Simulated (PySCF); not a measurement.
**Substituent chemical shifts**

Parent skeleton `[O:1]=[CH:2][C:3](=[O:4])[SiH2:5][SiH2:6][PH2:7]`; one hydrogen on atom 2 is replaced by X. Hydrogens on one atom are averaged.

All values are calculated (PySCF 2.14): NMR shieldings at PBE0/pcSseg-1/GIAO, GFN2-xTB geometry. A single conformation, no solvent, fast rotation and ring inversion assumed for equivalent nuclei, relativity neglected.

Referencing at the same level of theory: H2O for $^{17}$O (σref 336.08); $^{13}$C (σref 186.93) and $^{29}$Si (σref 349.16) and $^{1}$H (σref 31.72) against TMS; H3PO4 for $^{31}$P (σref 318.38).

Parent (X = H): O1 672.7, C2 201.8, C3 252.1, O4 903.8, Si5 -60.0, Si6 -93.9, P7 -274.9, H(Si5) 4.15, H(Si6) 4.57 ppm. Effects are Δδ = δ(X) − δ(H), positive for deshielding.

(1) Give Δδ (ppm) for X = cPr, CH3, vinyl, CH2SiH3, ethynyl, isopropenyl, propynyl.

(2) Which position responds most, and to which substituents?

Results:

(1) 
```
          X                          SMILES     O1     C2    C3     O4    Si5    Si6     P7  H(Si5)  H(Si6)
        cPr    O=C([SiH2][SiH2]P)C(=O)C1CC1  -77.4   +8.2  -4.9  -29.4  -18.0  +16.5  -26.3   -0.14   -0.10
        CH3        CC(=O)C(=O)[SiH2][SiH2]P  -21.7  +12.3  +2.5   -7.0  -16.9   -0.5  -24.3   -0.16   -0.26
      vinyl      C=CC(=O)C(=O)[SiH2][SiH2]P  -72.4  -10.5  -1.8  -15.2  -15.0  +14.8  -18.5   -0.10   -0.23
    CH2SiH3  O=C(C[SiH3])C(=O)[SiH2][SiH2]P  -41.0   +4.8  -3.2  -17.9  -18.1  +17.1  -25.4   -0.13   -0.13
    ethynyl      C#CC(=O)C(=O)[SiH2][SiH2]P  -11.0   -9.0  -4.0  -11.9   -9.8   +8.5   -9.2   -0.15   -0.46
isopropenyl   C=C(C)C(=O)C(=O)[SiH2][SiH2]P  -91.6   -1.9  +7.4   -9.3   +2.6   -2.6   -9.5   -0.03   +0.47
   propynyl     CC#CC(=O)C(=O)[SiH2][SiH2]P  -23.9   -9.9  -8.2  -31.5   -5.0   +7.0  -17.5   -0.07   -0.29
```

(2) O1: from -91.6 ppm with isopropenyl to -11.0 ppm with ethynyl.

Unscaled 17O shifts of doubly bonded oxygen tend to come out too high, by tens of ppm or more. Experimental scales use liquid or dissolved standards, which lie at an offset from isolated H2O (liquid H2O: subtract about 36 ppm) and H3PO4.

Time and hardware: 8 timed runs behind this (PBE0/pcSseg-1 NMR shielding; inputs of 14 to 21 atoms) took 36 to 89 s of wall time each (median 70 s), on one thread of Arm Neoverse V1. The hosts were shared with other jobs, which can slow a run.
